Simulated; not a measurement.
Reaction (redistribution): `CC[SiH2][TeH]` + `N#CB(N)O` → `CC[SiH2]C#N` + `NB(O)[TeH]`

Program: an electronic-structure code. Geometries: PBE0-D4/def2-TZVP. ΔE: electronic, gas phase. CCSD(T)/CBS adds triple-zeta CCSD(T) − MP2 to the extrapolated MP2 energy (def2 sets, frozen cores). DFT in def2-TZVPP. B3LYP here is the variant with VWN-RPA as its local correlation; programs differ in this. Elements past krypton have def2 core potentials. For Te outer-core shells are correlated without core-valence functions, which leaves a few kJ/mol of doubt a bond. One conformer a species, not always the lowest.

```tsv
level	ΔE (eV)
PBE-D4	0.51
r2SCAN-D4	0.48
ωB97M-V	0.45
PBE	0.50
PBE0	0.50
B3LYP	0.46
HF/def2-TZVPP	0.44
MP2/CBS(def2)	0.44
```

Question: What does CCSD(T)/CBS give? (An estimate is asked.)

Answer: Computed: +0.43 eV. The listed levels differ from it by 0.08, 0.05, 0.02, 0.07, 0.07, 0.03, 0.01, 0.01 eV.

Largest T1 diagnostic among the species: 0.013.

CCSD(T)/CBS has its own doubt, a few kJ/mol and more with outer-core shells, so smaller differences from it don't rank the levels.

Wall times of runs on species here (8 to 12 atoms): PBE-D4/def2-TZVPP single point (4 runs), 1.6 to 2.5 s each; CCSD(T)/def2-TZVPP single point (4 runs), 77 s to 2 min each. They ran on 2 to 4 threads of various AMD EPYC, Arm Neoverse and Intel Xeon processors. The hosts were shared, and the program was a development build.
